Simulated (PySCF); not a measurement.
CH$_{4}$AlFSe, singlet, geometry from GFN2-xTB (such geometries of metal compounds can be far from the true shape).

Input for PySCF:
```python
from pyscf import gto, scf, dft, solvent

mol = gto.Mole()
mol.atom = '''
    Al    0.41528068   -0.31806591    0.81926987
    F     2.05259933   -0.51781048    0.89112100
    C    -0.71555381   -0.72351907    2.39379954
    H    -1.43817753   -1.51857482    2.19350408
    H    -1.29256730    0.14279804    2.72678176
    H    -0.09462292   -1.04760230    3.23163756
    Se   -0.44050256    0.44563249   -1.19220761
    H    -1.77626500    0.40814005   -0.65025944
'''
mol.basis = '6-31g'
mol.verbose = 4
mol.build()

mf = dft.RKS(mol)
mf.xc = 'b3lyp'
mf = mf.PCM()
mf.with_solvent.method = 'IEF-PCM'
mf.with_solvent.eps = 8.93
mf.with_solvent.vdw_scale = 1.4
mf.kernel()
```

Problem. What HOMO-LUMO gap does B3LYP/6-31G, IEF-PCM(dichloromethane) run with PySCF give?

Solution. 6.44 eV

Problem. Estimate the Mulliken (on the basis functions themselves) charges in atom order that B3LYP/6-31G, IEF-PCM(dichloromethane) returns for this input.

Solution. Al1 0.97, F2 -0.52, C3 -0.79, H4 0.19, H5 0.19, H6 0.19, Se7 -0.23, H8 0.01

Problem. What is the computed number of basis functions (B3LYP/6-31G, IEF-PCM(dichloromethane))?

Solution. 66

Problem. Roughly what does it cost on one core?

Solution. around 26 core-seconds (rough).
